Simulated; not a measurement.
Species: At III. Configuration: [Xe] 4f14 5d10 6s1 6p3 6d1 (not the ground configuration). Calculated with a radial shooting solver on a logarithmic mesh with Libxc functionals: scalar-relativistic Kohn-Sham, exchange-only B88, spin-unpolarised, spherical densities, finite nucleus; Fermi nuclear charge, rms radius 5.5391 fm.

Unscreened Slater integrals over Kohn-Sham orbitals (hartree). Empty in this configuration: 7s.

integral,value
"F0(6d,6d)",0.25393
"F2(6d,6d)",0.13682
"F4(6d,6d)",0.091729
"F0(6d,6p)",0.29692
"F2(6d,6p)",0.13662
"G1(6d,6p)",0.13961
"G3(6d,6p)",0.088269
"F0(6d,6s)",0.30889
"G2(6d,6s)",0.062806
"F0(6d,5d)",0.32534
"F2(6d,5d)",0.065913
"F4(6d,5d)",0.027394
"G0(6d,5d)",0.012946
"G2(6d,5d)",0.016584
"G4(6d,5d)",0.013852
"F0(6d,7s)",0.22699
"G2(6d,7s)",0.092950
"F0(6p,6p)",0.39143
"F2(6p,6p)",0.21440
"F0(6p,6s)",0.42848
"G1(6p,6s)",0.26782
"F0(6p,5d)",0.47811
"F2(6p,5d)",0.15745
"G1(6p,5d)",0.055003
"G3(6p,5d)",0.049298
"F0(6p,7s)",0.25241
"G1(6p,7s)",0.030719
"F0(6s,6s)",0.48437
"F0(6s,5d)",0.57042
"G2(6s,5d)",0.11191
"F0(6s,7s)",0.26045
"G0(6s,7s)",0.013848
"F0(5d,5d)",0.80954
"F2(5d,5d)",0.42737
"F4(5d,5d)",0.28798
"F0(5d,7s)",0.27392
"G2(5d,7s)",0.013458
"F0(7s,7s)",0.21046

Derived for the open shells (J is the average intra-shell exchange parameter used in DFT+U). 6p: J = F2/5 = 0.04288 hartree. 6d: Racah B = F2/49 - 5 F4/441 = 0.001752 hartree, C = 35 F4/441 = 0.007280 hartree, C/B = 4.15, F4/F2 = 0.670, J = (F2 + F4)/14 = 0.01633 hartree.

The run behind this took 0.16 s of wall time on one thread (processor not recorded).
